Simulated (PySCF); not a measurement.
Someone meant to run PBE0/def2-SVP run with PySCF on C2H4NO, charge -1, singlet, geometry from GFN2-xTB (a state made from the parent by changing its charge) (in the intended PBE0 run its highest filled SCF level lies above zero, so its values depend strongly on the basis, on diffuse functions most of all).

PySCF was given this input:
```python
from pyscf import gto, scf, dft

mol = gto.M(
    atom='''
C    -1.316200   -0.379746    0.140819
C     0.158059    0.070190   -0.022156
N     0.998501   -0.908223    0.148396
O     0.375848    1.277009   -0.289519
H    -1.864639   -0.180473   -0.781126
H    -1.357049   -1.442291    0.369363
H    -1.786192    0.187877    0.945426
H     1.960439   -0.566286    0.031739
''',
    basis='def2-svp',
    charge=-1,
    spin=0,
    verbose=4,
)

mf = dft.RKS(mol)
mf.xc = '0.25*HF + 0.75*PBE + PBE'
mf.kernel()
```

The log (banner, timings and long lists left out):

```
PySCF version 2.14.0

[INPUT] verbose = 4
[INPUT] num. atoms = 8
[INPUT] num. electrons = 32
[INPUT] charge = -1
[INPUT] spin (= nelec alpha-beta = 2S) = 0
[INPUT] symmetry False subgroup None
[INPUT] Mole.unit = angstrom
[INPUT] Symbol           X                Y                Z      unit          X                Y                Z       unit  Magmom
[INPUT]  1 C     -1.316200000000  -0.379746000000   0.140819000000 AA   -2.487257525153  -0.717615936899   0.266109343135 Bohr   0.0
[INPUT]  2 C      0.158059000000   0.070190000000  -0.022156000000 AA    0.298688221523   0.132639876683  -0.041868772016 Bohr   0.0
[INPUT]  3 N      0.998501000000  -0.908223000000   0.148396000000 AA    1.886893425104  -1.716292730031   0.280427797981 Bohr   0.0
[INPUT]  4 O      0.375848000000   1.277009000000  -0.289519000000 AA    0.710249784466   2.413197268605  -0.547111617858 Bohr   0.0
[INPUT]  5 H     -1.864639000000  -0.180473000000  -0.781126000000 AA   -3.523657031183  -0.341044542879  -1.476114208777 Bohr   0.0
[INPUT]  6 H     -1.357049000000  -1.442291000000   0.369363000000 AA   -2.564450947615  -2.725534981925   0.697994910548 Bohr   0.0
[INPUT]  7 H     -1.786192000000   0.187877000000   0.945426000000 AA   -3.375413685889   0.355036075105   1.786596211043 Bohr   0.0
[INPUT]  8 H      1.960439000000  -0.566286000000   0.031739000000 AA    3.704692793916  -1.070125448175   0.059978017468 Bohr   0.0

nuclear repulsion = 113.045759374464
number of shells = 36
number of NR pGTOs = 124
number of NR cGTOs = 76
basis = def2-svp
ecp = {}

******** <class 'pyscf.dft.rks.RKS'> ********
method = RKS
initial guess = minao
damping factor = 0
level_shift factor = 0
DIIS = <class 'pyscf.scf.diis.CDIIS'>
diis_start_cycle = 1
diis_space = 8
diis_damp = 0
SCF conv_tol = 1e-09
SCF conv_tol_grad = None
SCF max_cycles = 50
direct_scf = True
direct_scf_tol = 1e-13
XC library pyscf.dft.libxc version 7.1.2
    S. Lehtola, C. Steigemann, M. J. T. Oliveira, and M. A. L. Marques,  SoftwareX 7, 1–5 (2018)
XC functionals = 0.25*HF + 0.75*PBE + PBE
    J. P. Perdew, K. Burke, and M. Ernzerhof,  Phys. Rev. Lett. 77, 3865 (1996)
    J. P. Perdew, K. Burke, and M. Ernzerhof,  Phys. Rev. Lett. 78, 1396 (1997)
    J. P. Perdew, K. Burke, and M. Ernzerhof,  Phys. Rev. Lett. 77, 3865 (1996)
    J. P. Perdew, K. Burke, and M. Ernzerhof,  Phys. Rev. Lett. 78, 1396 (1997)
radial grids:
    Treutler-Ahlrichs [JCP 102, 346 (1995); DOI:10.1063/1.469408] (M4) radial grids

becke partition: Becke, JCP 88, 2547 (1988); DOI:10.1063/1.454033
pruning grids: <function nwchem_prune>
grids dens level: 3
symmetrized grids: False
atomic radii adjust function: <function treutler_atomic_radii_adjust>
small_rho_cutoff = 0
Set gradient conv threshold to 3.16228e-05
Initial guess from minao.
tot grids = 95456
init E= -235.563530756359
  HOMO = -0.957090443189949  LUMO = -0.634842412009838  gap/eV = 8.76882
cycle= 1 E= -235.881652984058  delta_E= -0.318  |g|= 1.67  |ddm|= 4.02
  HOMO = -0.0386914346044143  LUMO = 0.0902092133146404  gap/eV = 3.50757
cycle= 2 E= -235.586759085234  delta_E= 0.295  |g|= 2.11  |ddm|= 3.26
  HOMO = -0.293443672968879  LUMO = 0.0135977829917624  gap/eV = 8.35502
cycle= 3 E= -236.474530888672  delta_E= -0.888  |g|= 0.49  |ddm|= 2.21
  HOMO = -0.381464429293033  LUMO = -0.056791458235177  gap/eV = 8.83480
cycle= 4 E= -236.52745571586  delta_E= -0.0529  |g|= 0.15  |ddm|= 0.53
  HOMO = -0.377181230261753  LUMO = -0.0636587345400796  gap/eV = 8.53138
cycle= 5 E= -236.531611346301  delta_E= -0.00416  |g|= 0.0742  |ddm|= 0.189
  HOMO = -0.374512349576729  LUMO = -0.0530108038050301  gap/eV = 8.74850
cycle= 6 E= -236.533003726349  delta_E= -0.00139  |g|= 0.00466  |ddm|= 0.071
  HOMO = -0.374411896325783  LUMO = -0.0528754746454076  gap/eV = 8.74945
cycle= 7 E= -236.53301104117  delta_E= -7.31e-06  |g|= 0.00126  |ddm|= 0.0071
  HOMO = -0.37462538913992  LUMO = -0.0530612413344986  gap/eV = 8.75021
cycle= 8 E= -236.53301144612  delta_E= -4.05e-07  |g|= 0.000334  |ddm|= 0.00143
  HOMO = -0.374593530299177  LUMO = -0.0530344289625639  gap/eV = 8.75007
cycle= 9 E= -236.533011474284  delta_E= -2.82e-08  |g|= 0.000107  |ddm|= 0.000407
  HOMO = -0.374604857614464  LUMO = -0.05304331318341  gap/eV = 8.75014
cycle= 10 E= -236.533011477332  delta_E= -3.05e-09  |g|= 1.58e-05  |ddm|= 0.000126
  HOMO = -0.374604113499385  LUMO = -0.053041534256332  gap/eV = 8.75016
cycle= 11 E= -236.533011477417  delta_E= -8.47e-11  |g|= 2.11e-06  |ddm|= 2.61e-05
  HOMO = -0.374604386550374  LUMO = -0.0530415297236639  gap/eV = 8.75017
Extra cycle  E= -236.533011477418  delta_E= -1.59e-12  |g|= 1.93e-06  |ddm|= 4.26e-06
converged SCF energy = -236.533011477418
```

Task: Why isn't this the intended calculation, and what should change?

Result: The text has no comma between exchange and correlation. The run ends without an error, but with the wrong result: -236.53301 Eh against -208.21393 Eh for the correct input (-28.32 Eh). Signs: functional in use 0.25*HF + 0.75*PBE + PBE in place of pbe0. Mend: '0.25*HF + 0.75*PBE, PBE'.
```diff
 mf = dft.RKS(mol)
-mf.xc = '0.25*HF + 0.75*PBE + PBE'
+mf.xc = 'pbe0'
 mf.kernel()
```
